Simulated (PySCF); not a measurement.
C₂H₆BO₃, charge -1, singlet, geometry from GFN2-xTB (a state made from the parent by changing its charge) (in this run its highest filled SCF level lies above zero, so its values depend strongly on the basis, on diffuse functions most of all). Base run: PySCF with DF-PBE0/STO-3G.

PySCF was given this input:
```python
from pyscf import gto, scf, dft

mol = gto.Mole()
mol.atom = '''
    C     1.86824948   -0.30632039    1.03561781
    O     0.51275757   -0.29935670    0.76905675
    B     0.12130218    0.25816684   -0.55894302
    O     0.91840150    0.70843507   -1.42542139
    O    -1.32698578    0.19609914   -0.68721976
    C    -2.07951530   -0.32537338    0.34786042
    H     2.08911709    0.29078352    1.93715027
    H     2.42340251    0.11585127    0.18763297
    H     2.22281646   -1.33601015    1.21477582
    H    -3.14001932   -0.28270707    0.05549404
    H    -1.81752326   -1.37154560    0.56559103
    H    -1.95009571    0.24153639    1.28187683
'''
mol.basis = 'sto-3g'
mol.charge = -1
mol.verbose = 4
mol.build()

mf = dft.RKS(mol)
mf.xc = 'pbe0'
mf = mf.density_fit(auxbasis='def2-universal-jkfit')
mf.kernel()
```

The base run was repeated with changes; each row names its change, and settings that it needs were set with it.

| change | basis functions | E (Eh) | HOMO (eV) | HOMO-LUMO gap (eV) |
|---|---|---|---|---|
| base | 36 | -325.62340 | 4.66 | 9.97 |
| basis = LANL2DZ | 66 | ___ | ___ | ___ |
| basis = 3-21G | 66 | -328.28866 | -0.29 | 8.76 |
| basis = 6-31G* | 96 | -330.09639 | -0.58 | 8.31 |
| basis = def2-SV(P) | 96 | -329.85091 | -0.83 | 7.17 |
| basis = def2-SVP | 114 | -329.86589 | -0.86 | 7.19 |
| basis = cc-pVDZ | 114 | -330.12530 | -0.77 | 7.24 |
| basis = pc-1 | 114 | ___ | -1.12 | ___ |
| basis = pcseg-1 | 114 | ___ | -1.12 | ___ |
| basis = 6-31+G* | 120 | -330.13164 | -1.46 | 5.09 |
| basis = 6-311G** | 144 | -330.19969 | -1.00 | 6.74 |
| basis = 6-311++G** | 174 | -330.21981 | -1.51 | 4.55 |
| basis = 6-311+G(2d,p) | ___ | ___ | -1.51 | ___ |

Some entries are withheld; supply them.


- basis = LANL2DZ, E (Eh): -330.07844
- basis = LANL2DZ, HOMO (eV): -1.17
- basis = LANL2DZ, HOMO-LUMO gap (eV): 8.65
- basis = pc-1, E (Eh): -330.05865
- basis = pc-1, HOMO-LUMO gap (eV): 7.03
- basis = pcseg-1, E (Eh): -330.05433
- basis = pcseg-1, HOMO-LUMO gap (eV): 6.95
- basis = 6-311+G(2d,p), basis functions: 198
- basis = 6-311+G(2d,p), E (Eh): -330.22962
- basis = 6-311+G(2d,p), HOMO-LUMO gap (eV): 5.08

Totals compare only among sets that treat the same electrons; sets with core potentials leave the core out.
